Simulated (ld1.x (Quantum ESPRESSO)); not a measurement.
**Logarithmic derivatives: nitrogen, PAW**

- Element: nitrogen
- Generator: ld1.x (Quantum ESPRESSO) 7.5
- Type: PAW
- Functional: LDA (PZ)
- Relativity: non-relativistic
- Frozen core: [He]
- Valence charge: 5
- Reference configuration: 2s2 2p3
- Partial waves: 2s (bound): rcut 0.65, rcutus 0.75 bohr; 2s channel at -0.75 Ry: rcut 0.65, rcutus 0.75 bohr; 2p (bound): rcut 1.60, rcutus 2.05 bohr; 2p channel at 2.8 Ry: rcut 1.60, rcutus 2.05 bohr; 3d channel at 0.5 Ry: rcut 1.95, rcutus 2.10 bohr
- Local potential: all-electron potential smoothed inside 1.60 bohr (lloc = -2)
- Core correction: Bessel-smoothed model core inside 0.75 bohr
- Augmentation charge: GAUSS, radius 0.70 bohr

The phase is arctan(r·u′/u) with u = r·R(r), unwrapped; energies in Ry, scanned from -3 to 5 Ry. A pole is an energy at which the radial function vanishes at the test radius. The pseudo phase is shifted by a multiple of π to meet the all-electron one at the reference energy, and phase errors are pseudo minus all-electron; the curves can meet again beyond the range given. Levels narrower than the energy grid can be missing from the lists of poles.

For each channel, where are the poles, and over which energies does the pseudopotential scatter like the atom?

| channel | radius (bohr) | reference energy (Ry) | poles, all-electron | poles, pseudo | unbroken range about the reference energy with phases within 0.05 rad | phase error 1 Ry above the reference energy (rad) |
| --- | --- | --- | --- | --- | --- | --- |
| s | 2.31 | -1.35 | -0.97 | -0.97 | the whole range | +0.000 |
| p | 2.31 | -0.53 | -0.09 | -0.09 | the whole range | +0.005 |
| d | 2.31 | 0.50 | 4.07 | 4.14 | the whole range | +0.003 |

The ghost test of this file was not conclusive. Its overlap operator is not positive definite in a basis up to 400 Ry (lowest eigenvalue s -24.43), so the file is unfit for use: the generalised eigenproblem breaks down once the basis is large enough, and its test numbers describe a broken file.

Phases in the p channel:

| E (Ry) | all-electron | pseudo |
| --- | --- | --- |
| -3.00 | 1.304 | 1.307 |
| -2.76 | 1.290 | 1.293 |
| -2.52 | 1.273 | 1.276 |
| -2.28 | 1.252 | 1.256 |
| -2.04 | 1.226 | 1.230 |
| -1.80 | 1.190 | 1.194 |
| -1.56 | 1.139 | 1.144 |
| -1.32 | 1.056 | 1.062 |
| -1.08 | 0.895 | 0.901 |
| -0.84 | 0.459 | 0.466 |
| -0.60 | -0.681 | -0.681 |
| -0.36 | -1.334 | -1.333 |
| -0.12 | -1.556 | -1.553 |
| 0.12 | -1.668 | -1.664 |
| 0.36 | -1.744 | -1.740 |
| 0.60 | -1.808 | -1.802 |
| 0.84 | -1.870 | -1.864 |
| 1.08 | -1.939 | -1.932 |
| 1.32 | -2.024 | -2.016 |
| 1.56 | -2.137 | -2.128 |
| 1.80 | -2.304 | -2.294 |
| 2.04 | -2.565 | -2.554 |
| 2.28 | -2.966 | -2.958 |
| 2.52 | -3.453 | -3.451 |
| 2.76 | -3.853 | -3.852 |
| 3.00 | -4.110 | -4.110 |
| 3.24 | -4.273 | -4.271 |
| 3.48 | -4.380 | -4.377 |
| 3.72 | -4.455 | -4.451 |
| 3.96 | -4.512 | -4.505 |
| 4.20 | -4.555 | -4.548 |
| 4.44 | -4.591 | -4.582 |
| 4.68 | -4.620 | -4.609 |
| 4.92 | -4.645 | -4.633 |

Run time: the calculation behind this needed 1.1 s on one thread (processor not recorded).
